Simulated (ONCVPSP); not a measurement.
Building the ONCV potential for Co (PBEsol, scalar-relativistic).

ONCVPSP 4.0.1 input, shortened (lines: element, Z, core and valence counts, functional; n l f; lmax; l rc ep ncon nbas qcut; lloc lpopt rc5 dvloc0; l nproj debl; icmod fcfact rcfact), PBEsol, scalar-relativistic:

```
  Co 27.00    5    2  -116133      upf
    1    0    2.00
    2    0    2.00
    2    1    6.00
    3    0    2.00
    3    1    6.00
    3    2    7.00
    4    0    2.00
    2
    0    1.90    0.00    4    8    4.30
    1    1.85    0.19    4    8    4.10
    2    1.10    0.00    5    9   15.90
    4    5    1.10    0.00
    0    2    3.60
    1    3    2.40
    2    2    2.20
    0    0.00    0.00
```

Calculated quality:

| Quantity | Value |
| --- | --- |
| Cutoffs needed | 93 Ha and 105 Ha (the cutoffs (Ha) at which the residual kinetic energy of the hardest occupied pseudo-wave falls to 1 and 0.1 mHa per electron) |
| Ghost test | ghosts flagged at negative energy: s at -52.6 eV, p at -48.8 eV; no localised positive-energy state flagged; a true bound ghost makes a file unfit for plane-wave use |
| Configuration tests | 2 of 4 tests not solved or not reliable |

Generation and tests took about 3 s on one core of a shared server CPU.
